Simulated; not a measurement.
Program: an electronic-structure code.

input.yaml

```yaml
crystal:
  periodic: [false, false, false]
  atoms:
    - { symbol: Hf, position_ang: [0.317487, -0.090772, 0.333914] }
    - { symbol: O, position_ang: [0.615524, 0.708855, 2.063483] }
    - { symbol: H, position_ang: [0.76275, 1.165917, 2.869887] }
    - { symbol: "N", position_ang: [2.109004, 0.250244, -0.612167] }
    - { symbol: H, position_ang: [2.88918, 0.743274, -0.214167] }
    - { symbol: H, position_ang: [2.329293, 0.024853, -1.566746] }
    - { symbol: "N", position_ang: [-1.304441, 0.965933, -0.355577] }
    - { symbol: H, position_ang: [-1.732228, 0.873134, -1.260446] }
    - { symbol: H, position_ang: [-1.749313, 1.725992, 0.12963] }
    - { symbol: Cl, position_ang: [-0.225383, -1.944838, -1.666294] }
    - { symbol: O, position_ang: [-0.021071, -2.065036, 1.194448] }
    - { symbol: Al, position_ang: [-0.39009, -3.470187, 0.04393] }
    - { symbol: H, position_ang: [0.815241, -4.488803, 0.000139] }
    - { symbol: H, position_ang: [-1.881675, -3.958322, 0.215749] }
    - { symbol: H, position_ang: [0.028522, -2.187945, 2.132916] }
basis:
  gaussian: { orbitals: def2-SVP }
hamiltonian:
  xc: hf
neb:
  order_check: false
  images: 7
  f_tol: 0.05
  max_iterations: 8
  spring: 50.0
  final_atoms:
    - { symbol: Hf, position_ang: [0.16668756, -0.44679455, -0.36913719] }
    - { symbol: O, position_ang: [0.16536309, 0.15982739, 1.95762081] }
    - { symbol: H, position_ang: [0.94392506, 0.62753693, 2.2309774] }
    - { symbol: "N", position_ang: [2.09988696, 0.29641918, -0.37182717] }
    - { symbol: H, position_ang: [2.93345753, -0.26737071, -0.37327936] }
    - { symbol: H, position_ang: [2.36609263, 1.23520893, -0.61549231] }
    - { symbol: "N", position_ang: [-1.27179671, 1.0331845, -0.3874304] }
    - { symbol: H, position_ang: [-1.77868233, 1.31527577, -1.20893041] }
    - { symbol: H, position_ang: [-1.65651555, 1.5107807, 0.4082157] }
    - { symbol: Cl, position_ang: [-0.19619381, -1.29214485, -2.63715357] }
    - { symbol: O, position_ang: [-0.03855185, -2.18768809, 0.56354644] }
    - { symbol: Al, position_ang: [-0.34416701, -3.85750726, 0.53092463] }
    - { symbol: H, position_ang: [0.82142521, -4.84640285, 0.13872522] }
    - { symbol: H, position_ang: [-1.76321996, -4.38630885, 0.97885924] }
    - { symbol: H, position_ang: [0.11508917, -0.64171724, 2.46307997] }
  initial_path:
    images:
      - { positions_ang: [[0.317487, -0.090772, 0.333914], [0.615524, 0.708855, 2.063483], [0.76275, 1.165917, 2.869887], [2.109004, 0.250244, -0.612167], [2.88918, 0.743274, -0.214167], [2.329293, 0.024853, -1.566746], [-1.304441, 0.965933, -0.355577], [-1.732228, 0.873134, -1.260446], [-1.749313, 1.725992, 0.12963], [-0.225383, -1.944838, -1.666294], [-0.021071, -2.065036, 1.194448], [-0.39009, -3.470187, 0.04393], [0.815241, -4.488803, 0.000139], [-1.881675, -3.958322, 0.215749], [0.028522, -2.187945, 2.132916]] }
      - { positions_ang: [[0.22873557, -0.06955683, 0.253348], [0.46207199, 0.52369424, 2.15541064], [0.34979421, 0.78536294, 2.84724809], [2.08982718, 0.21096704, -0.64834852], [2.80866758, 0.35740585, -0.39958874], [2.36953452, 0.27713467, -1.40670689], [-1.27028266, 1.16394632, -0.43848168], [-1.84641661, 1.07015901, -1.18394068], [-1.48426847, 1.96981392, -0.09164816], [-0.4558215, -1.98439853, -1.45775649], [0.22062189, -2.05933146, 1.07617834], [-0.23567358, -3.51648851, 0.15722758], [0.87003483, -4.56006881, -0.05786022], [-1.71345196, -3.95640356, 0.41922446], [0.169427, -1.9599373, 2.08439327]] }
      - { positions_ang: [[0.13998414, -0.04834167, 0.17278201], [0.30861997, 0.33853349, 2.24733829], [-0.06316157, 0.40480889, 2.82460918], [2.07065036, 0.17169007, -0.68453004], [2.72815517, -0.0284623, -0.58501049], [2.40977603, 0.52941634, -1.24666779], [-1.23612431, 1.36195964, -0.52138635], [-1.96060522, 1.26718402, -1.10743535], [-1.21922394, 2.21363583, -0.31292633], [-0.68626001, -2.02395905, -1.24921899], [0.46231478, -2.05362692, 0.95790867], [-0.08125716, -3.56279002, 0.27052516], [0.92482866, -4.63133462, -0.11585943], [-1.54522892, -3.95448511, 0.62269993], [0.31033201, -1.7319296, 2.03587053]] }
      - { positions_ang: [[0.05123272, -0.0271265, 0.09221601], [0.15516796, 0.15337273, 2.33926593], [-0.47611736, 0.02425483, 2.80197026], [2.05147354, 0.13241311, -0.72071155], [2.64764275, -0.41433044, -0.77043223], [2.45001755, 0.78169802, -1.08662868], [-1.20196597, 1.55997297, -0.60429103], [-2.07479383, 1.46420902, -1.03093003], [-0.95417941, 2.45745775, -0.53420449], [-0.91669851, -2.06351958, -1.04068148], [0.70400767, -2.04792238, 0.83963901], [0.07315926, -3.60909153, 0.38382275], [0.97962249, -4.70260043, -0.17385865], [-1.37700588, -3.95256667, 0.82617539], [0.45123701, -1.50392189, 1.9873478]] }
      - { positions_ang: [[-0.03751871, -0.00591133, 0.01165001], [0.00171594, -0.03178803, 2.43119357], [-0.88907314, -0.35629922, 2.77933135], [2.03229672, 0.09313614, -0.75689307], [2.56713033, -0.80019859, -0.95585397], [2.49025906, 1.03397969, -0.92658957], [-1.16780763, 1.75798629, -0.68719571], [-2.18898244, 1.66123403, -0.9544247], [-0.68913487, 2.70127966, -0.75548266], [-1.14713701, -2.10308011, -0.83214398], [0.94570056, -2.04221784, 0.72136935], [0.22757568, -3.65539303, 0.49712033], [1.03441633, -4.77386623, -0.23185787], [-1.20878284, -3.95064823, 1.02965085], [0.59214202, -1.27591419, 1.93882507]] }
      - { positions_ang: [[0.01353285, -0.11613213, -0.08354679], [0.04262773, 0.01611583, 2.31280038], [-0.43082359, -0.11034018, 2.64224286], [2.04919428, 0.1439569, -0.6606266], [2.65871213, -0.66699162, -0.81021032], [2.45921746, 1.084287, -0.84881526], [-1.1938049, 1.57678584, -0.61225438], [-2.08640742, 1.57474447, -1.01805113], [-0.93098004, 2.40365492, -0.46455807], [-0.90940121, -1.90034629, -1.28339638], [0.69963746, -2.07858541, 0.68191362], [0.08464001, -3.70592159, 0.5055714], [0.98116855, -4.79200039, -0.1392121], [-1.34739212, -4.05956339, 1.01695295], [0.47287881, -1.11736496, 2.06988879]] }
      - { positions_ang: [[0.06458442, -0.22635294, -0.17874359], [0.08353952, 0.06401968, 2.19440719], [0.02742596, 0.13561885, 2.50515438], [2.06609184, 0.19477766, -0.56436012], [2.75029393, -0.53378465, -0.66456667], [2.42817585, 1.13459431, -0.77104094], [-1.21980217, 1.3955854, -0.53731305], [-1.98383239, 1.4882549, -1.08167755], [-1.17282521, 2.10603018, -0.17363348], [-0.67166541, -1.69761248, -1.73464877], [0.45357436, -2.11495297, 0.6424579], [-0.05829566, -3.75645015, 0.51402248], [0.92792077, -4.81013454, -0.04656632], [-1.4860014, -4.16847854, 1.00425505], [0.35361559, -0.95881572, 2.20095252]] }
      - { positions_ang: [[0.11563599, -0.33657374, -0.27394039], [0.12445131, 0.11192354, 2.076014], [0.48567551, 0.38157789, 2.36806589], [2.0829894, 0.24559842, -0.46809365], [2.84187573, -0.40057768, -0.51892302], [2.39713424, 1.18490162, -0.69326663], [-1.24579944, 1.21438495, -0.46237173], [-1.88125736, 1.40176534, -1.14530398], [-1.41467038, 1.80840544, 0.11729111], [-0.43392961, -1.49487867, -2.18590117], [0.20751126, -2.15132053, 0.60300217], [-0.20123133, -3.8069787, 0.52247355], [0.87467299, -4.8282687, 0.04607945], [-1.62461068, -4.2773937, 0.99155714], [0.23435238, -0.80026648, 2.33201624]] }
      - { positions_ang: [[0.16668756, -0.44679455, -0.36913719], [0.16536309, 0.15982739, 1.95762081], [0.94392506, 0.62753693, 2.2309774], [2.09988696, 0.29641918, -0.37182717], [2.93345753, -0.26737071, -0.37327936], [2.36609263, 1.23520893, -0.61549231], [-1.27179671, 1.0331845, -0.3874304], [-1.77868233, 1.31527577, -1.20893041], [-1.65651555, 1.5107807, 0.4082157], [-0.19619381, -1.29214485, -2.63715357], [-0.03855185, -2.18768809, 0.56354644], [-0.34416701, -3.85750726, 0.53092463], [0.82142521, -4.84640285, 0.13872522], [-1.76321996, -4.38630885, 0.97885924], [0.11508917, -0.64171724, 2.46307997]] }
  n_images: 5
```

Command:

```bash
$ dft run input.yaml --threads 4 --pin off --max-ram 5120MiB --backend cpu --events-out ev --progress --plain --runs-dir out
```

Task: Does this input run?

Result: The program refused the input.

```
Error: YAML parse error: error: line 56 column 3: unknown field `n_images`, expected one of images, spring, climbing, order_check, relax_end_points, f_tol, exx_force_gate, max_iterations, max_displacement, density_extrapolation, optimiser, initial_path, freeze_fraction, magnetization_jump, magnetization_bend, levels_near_fermi, parallel_images, constraints, final_atoms
  --> <input>:56:3
   |
54 |       - { positions_ang: [[0.11563599, -0.33657374, -0.27394039], […
55 |       - { positions_ang: [[0.16668756, -0.44679455, -0.36913719], […
56 |   n_images: 5
   |   ^ unknown field `n_images`, expected one of images, spring, climbing, order_check, relax_end_points, f_tol, exx_force_gate, max_iterations, max_displacement, density_extrapolation, optimiser, initial_path, freeze_fraction, magnetization_jump, magnetization_bend, levels_near_fermi, parallel_images, constraints, final_atoms
```

Timing: the run behind this (15 atoms in its input) lasted 0.02 s of wall time on 4 threads of Arm Neoverse V2. The host was shared, so the time is rough. The program was a development build.
